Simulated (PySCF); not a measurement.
## Correlation energy of Co⁻ (cobalt, charge -1)

[Ar] 3d8 4s2, high-spin 3F determinant. All numbers are calculated (PySCF 2.14, no relativity, point nucleus, in aug-cc-pVDZ (7s6p4d2f, 59 functions)). Frozen: [Ar]; 10 electrons correlated.

| level | correlation energy (mhartree) |
| --- | --- |
| CCSD | -290.60 |
| (T) | -15.48 |
| CCSD(T) | -306.08 |

Diagnostics: T1 = 0.071, D1 = 0.2799, largest double amplitude 0.091.

Task: Is a single reference adequate?

Result: Not fully. T1 exceeds 0.03, a sign that the reference determinant is poor.
